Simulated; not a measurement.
The numbers below are computed, except where a source is named.
All-electron atom: Fl in [Rn] 5f14 6d10 7s2 7p2 (a chosen configuration; the ground configuration is not known).

Code: a radial shooting solver on a logarithmic mesh with Libxc functionals. Model: scalar-relativistic Kohn-Sham, SCAN, spin-polarised, spherical densities, finite nucleus; open shells are filled with parallel spins first (spin-orbit coupling, left out, can overturn this in heavy ions); meta-GGA in the generalised Kohn-Sham scheme; Fermi nuclear charge, rms radius 6.1 fm (estimated from 0.836 A^(1/3) + 0.57 fm).

Energy parts (hartree):
total: -49238.2723
kinetic: 66245.1298
electron-nucleus: -132182.1285
Hartree: 17405.8725
exchange-correlation: -707.1461

Orbitals (lengths in bohr, moments of r in powers of bohr):
orbital,occ.,eigenvalue (hartree),<r>
1s up,1,-7424.036,0.009467
1s down,1,-7424.036,0.009467
2s up,1,-1526.955,0.03977
2s down,1,-1526.955,0.03977
2p up,3,-1131.503,0.04059
2p down,3,-1131.503,0.04059
3s up,1,-411.8471,0.1041
3s down,1,-411.8466,0.1041
3p up,3,-306.4384,0.1144
3p down,3,-306.4380,0.1144
3d up,5,-244.7036,0.1060
3d down,5,-244.7033,0.1060
4s up,1,-119.1364,0.2221
4s down,1,-119.1360,0.2221
4p up,3,-85.03183,0.2508
4p down,3,-85.03158,0.2508
4d up,5,-61.46439,0.2594
4d down,5,-61.46405,0.2594
4f up,7,-39.96633,0.2459
4f down,7,-39.96591,0.2459
5s down,1,-31.52750,0.4379
5s up,1,-31.52708,0.4379
5p down,3,-20.18329,0.5078
5p up,3,-20.18166,0.5077
5d down,5,-11.51729,0.5708
5d up,5,-11.51589,0.5707
6s down,1,-5.94090,0.8874
6s up,1,-5.93369,0.8860
5f up,7,-3.63626,0.6719
5f down,7,-3.63557,0.6719
6p down,3,-2.86469,1.110
6p up,3,-2.84986,1.108
6d down,5,-0.64014,1.533
6d up,5,-0.63904,1.552
7s up,1,-0.57715,2.193
7s down,1,-0.55682,2.156
7p up,2,-0.13927,3.546

The highest occupied level is 7p up at -3.790 eV. The electron density at the nucleus is 4.885e+07 e/bohr^3 (large components only). The spin density at the nucleus is -124.4 e/bohr^3 (1s -1.9, 2s 0.9, 3s 1.8, 4s 2.1, 5s 9.7, 6s 44.9, 7s -181.9). Summed over all electrons, <r^2> = 92.71 bohr^2, which gives a Langevin (diamagnetic) susceptibility term of -73.4 x 10^-6 cm^3/mol. The density falls to 0.001 e/bohr^3 at r = 4.85 bohr.

Run on one thread of a shared host, so times are rough (Intel(R) Xeon(R) Platinum 8488C): 0.35 s of CPU time, 0.38 s wall, 12 iterations on 2440 mesh points.
